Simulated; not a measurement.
**Worked example: the enthalpy of CBrF3 + C2H6 → C2H3F3 + CH3Br**

Gas-phase species: CBrF3 (bromofluoroform) `FC(F)(F)Br`, singlet; C2H6 (ethane) `CC`, singlet; C2H3F3 (1,1,1-trifluoroethane) `CC(F)(F)F`, singlet; CH3Br (bromomethane) `CBr`, singlet. The partners trade Br for CH3; both sit on C, so the bond types are kept.

Shapes, held fixed at every level: PBE0-D4/def2-TZVP. Programs: an electronic-structure code. The zero-point and thermal terms to 298 K, harmonic and unscaled (PBE0-D4/def2-TZVP), stand in the table.

At CCSD(T)/def2-TZVPP; 1 Eh = 2625.50 kJ/mol:

```
species   energy (Eh)  H(298 K) − E (kJ/mol)  tabulated ΔfH (kJ/mol)
  CBrF3  -2909.963939                   52.7                  -652.2
   C2H6    -79.675440                  207.7                   -83.8
 C2H3F3   -377.118282                  153.0                  -744.6
  CH3Br  -2612.542543                  108.4                   -36.4
```

Problem. Work out the reaction enthalpy at 298 K from the calculation and from the table of heats.

Solution. 
1. Electronic: (-377.118282) + (-2612.542543) − [(-2909.963939) + (-79.675440)] = -0.021446 Eh = -56.3 kJ/mol.
2. Zero-point and thermal: (153.0) + (108.4) − [(52.7) + (207.7)] = +1.0 kJ/mol.
3. Computed ΔH = -55.3 kJ/mol.
4. From the heats of formation (Active Thermochemical Tables, CRC Handbook of Chemistry and Physics): (-744.6) + (-36.4) − [(-652.2) + (-83.8)] = -45.0 kJ/mol.
5. Computed less tabulated: -10.3 kJ/mol. Tabulated heats carry uncertainties of their own.

Relativity is left out for Br. Outer-core shells of Br are correlated, in sets that cover them unevenly.

Wall times with 5 to 8 atoms in the input: CCSD(T)/def2-TZVPP single point (4 runs), 6 to 29 s each; PBE0-D4/def2-TZVP vibrational analysis (4 runs), 20 to 60 s each. They ran on 2 to 4 threads of Arm Neoverse V2 (where recorded). This isn't a like-for-like benchmark. Some hosts were shared with other jobs. The program was a development build.
